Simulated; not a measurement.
Species: Sn IV. Configuration: [Ar] 3d10 4s2 4p5.75 4d10 5s1 5d0.25 (fractional occupations, a model configuration). Method: scalar-relativistic Kohn-Sham, SCAN, spin-polarised, spherical densities, finite nucleus; open shells are filled with parallel spins first (spin-orbit coupling, left out, can overturn this in heavy ions); meta-GGA in the generalised Kohn-Sham scheme; Fermi nuclear charge, rms radius 4.6519 fm; computed with a radial shooting solver on a logarithmic mesh with Libxc functionals.

Unscreened Slater integrals over Kohn-Sham orbitals (hartree). They are taken over the spin-up orbitals.

| integral | value |
|---|---|
| F0(5d,5d) | 0.25953 |
| F2(5d,5d) | 0.13906 |
| F4(5d,5d) | 0.093660 |
| F0(5d,5s) | 0.30786 |
| G2(5d,5s) | 0.090309 |
| F0(5d,4d) | 0.33556 |
| F2(5d,4d) | 0.068056 |
| F4(5d,4d) | 0.029586 |
| G0(5d,4d) | 0.018436 |
| G2(5d,4d) | 0.021554 |
| G4(5d,4d) | 0.017256 |
| F0(5d,4p) | 0.34131 |
| F2(5d,4p) | 0.057459 |
| G1(5d,4p) | 0.027198 |
| G3(5d,4p) | 0.019910 |
| F0(5s,5s) | 0.43049 |
| F0(5s,4d) | 0.52018 |
| G2(5s,4d) | 0.075320 |
| F0(5s,4p) | 0.53424 |
| G1(5s,4p) | 0.038158 |
| F0(4d,4d) | 0.84230 |
| F2(4d,4d) | 0.42377 |
| F4(4d,4d) | 0.27930 |
| F0(4d,4p) | 0.91832 |
| F2(4d,4p) | 0.46218 |
| G1(4d,4p) | 0.58632 |
| G3(4d,4p) | 0.36116 |
| F0(4p,4p) | 1.0183 |
| F2(4p,4p) | 0.53554 |

Derived for the open shells (J is the average intra-shell exchange parameter used in DFT+U). 4p: J = F2/5 = 0.1071 hartree. 5d: Racah B = F2/49 - 5 F4/441 = 0.001776 hartree, C = 35 F4/441 = 0.007433 hartree, C/B = 4.19, F4/F2 = 0.674, J = (F2 + F4)/14 = 0.01662 hartree.

The run behind this needed 0.32 s of wall time on one thread (processor not recorded).
